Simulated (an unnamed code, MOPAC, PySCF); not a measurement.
Parents of the type HO-SiH2-X, proton removed and the species left after one step. Gas-phase values, no solvent. One relaxed conformer stands for each flexible species; it need not be the lowest. The site is fixed along the series; a substituent can offer a better one. Strings in code marks are SMILES.

Quantity: vertical detachment energy (energy after one electron is removed minus that of the deprotonated anion, both at the anion's geometry), in eV. HF/STO-3G, a minimal basis without diffuse functions, puts anions far too high; PM6 is parametrised and need not err that way.

Level 1: TPSSh-D3(BJ)/def2-TZVPD // CAM-B3LYP-D3(BJ)/def2-TZVPD (PySCF)
Level 2: frozen-core MP2/def2-TZVPD // CAM-B3LYP-D3(BJ)/def2-TZVPD (unnamed code)
Level 3: minus the HOMO energy of HF/STO-3G // CAM-B3LYP-D3(BJ)/def2-TZVPD (PySCF)
Level 4: minus the HOMO energy of PM6 // CAM-B3LYP-D3(BJ)/def2-TZVPD (MOPAC)

```csv
species,level 2,level 3,level 4
`C#C[SiH2][O-]`,4.31,-1.48,5.74
`[O-][SiH2]O` (O–Si–O–H torsion 180°),4.17,-2.10,5.40
`[O-][SiH2]S` (O–Si–S–H torsion 180°),4.60,-1.71,4.74
`N#C[SiH2][O-]`,4.94,-0.82,6.32
`[C-]#[N+][SiH2][O-]`,5.00,-0.78,6.02
```

Question: What does level 1 give for each, and how far do the other levels lie from it on average?

Answer: 
- `C#C[SiH2][O-]`: 3.67
- `[O-][SiH2]O` (O–Si–O–H torsion 180°): 3.46
- `[O-][SiH2]S` (O–Si–S–H torsion 180°): 3.79
- `N#C[SiH2][O-]`: 4.32
- `[C-]#[N+][SiH2][O-]`: 4.29
Mean absolute difference from level 1, which has limits of its own, over these rows (drawn at random from the members that have all these levels): level 2 0.70 eV, level 3 5.28 eV, level 4 1.74 eV.
